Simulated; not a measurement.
Atom: ytterbium atom, Yb, net charge 0, singlet state.

Wanted: triplet-singlet gap (E(triplet) - E(singlet); each state is the SCF solution reached for its spin), in eV. Correlated levels leave the core frozen; radicals and triplets are spin-unrestricted; no spin-orbit term is included. Frozen are the shells of the preceding noble gas and the d and f shells that filled before the atom's block. Elements after Kr use the def2 effective core potentials (scalar-relativistic). 

| level | program | triplet-singlet gap (eV) |
|---|---|---|
| SVWN5/def2-TZVP | unnamed code | 2.30 |
| PBE/def2-TZVP | unnamed code | 2.11 |
| B3LYP/def2-TZVP | unnamed code | 2.24 |
| PBE0/def2-TZVP | unnamed code | 1.96 |
| BHLYP/def2-TZVP | unnamed code | 2.12 |
| CAM-B3LYP/def2-TZVP | unnamed code | 2.19 |
| wB97M-V/def2-TZVP | unnamed code | 2.36 |
| wB97X-V/def2-TZVP | unnamed code | 2.03 |
| B2PLYP/def2-TZVP | unnamed code | 2.15 |

The program is an electronic-structure code.
